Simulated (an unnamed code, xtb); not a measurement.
**C4H4O3S: 4 structures ranked**

4 gas-phase structures of C4H4O3S, from a drawn sample of its isomers (lower ones may exist). Each was relaxed with GFN2-xTB; where two conformers were screened, the lower at r2SCAN-D4/def2-SVP is listed:

A. `CC1=C(O)SC(=O)O1`, a singlet
B. `O=C1OC=C(CS)O1`, a singlet
C. `C=CC1=CO[S@](=O)O1`, a singlet
D. `CSC1=COC(=O)O1`, a singlet

Task: Which do you expect lowest at r2SCAN-D4/def2-SVP, and how would the others follow?

Result: Calculated order at r2SCAN-D4/def2-SVP: A (0.000), B (0.107), D (0.310), C (2.736) eV.

Energies above the lowest of each column, in eV; the last columns are at B3LYP/def2-SVP geometries and were run for some of them only (a dash: not run or not comparable):

```csv
structure,GFN2-xTB,HF/STO-3G,r2SCAN-D4/def2-SVP,B3LYP/def2-SVP,CCSD(T)/def2-SVP + ΔMP2/def2-TZVPP
A,0.052,0.320,0.000,0.000,0.000
B,0.000,0.291,0.107,0.013,0.077
D,0.137,0.000,0.310,0.179,0.181
C,0.847,7.187,2.736,–,–
```

CCSD(T)/def2-SVP + ΔMP2/def2-TZVPP puts A lowest of those it was run on; GFN2-xTB picks B, HF/STO-3G picks D. Flexible structures stand in one conformer each, not always the lowest. Frequencies (GFN2-xTB) were run for A, B, D alone. ΔMP2 is the change of the MP2 energy from the smaller to the larger basis.

Over these structures GFN2-xTB departs from r2SCAN-D4/def2-SVP by 0.680 eV on average once a common shift is removed. The r2SCAN-D4/def2-SVP energy: about 1.9 s on a shared host (unnamed code).

Hardware used for the timed runs behind this: 4 threads of Arm Neoverse V1. The machines were shared, and the unnamed code was a development build.
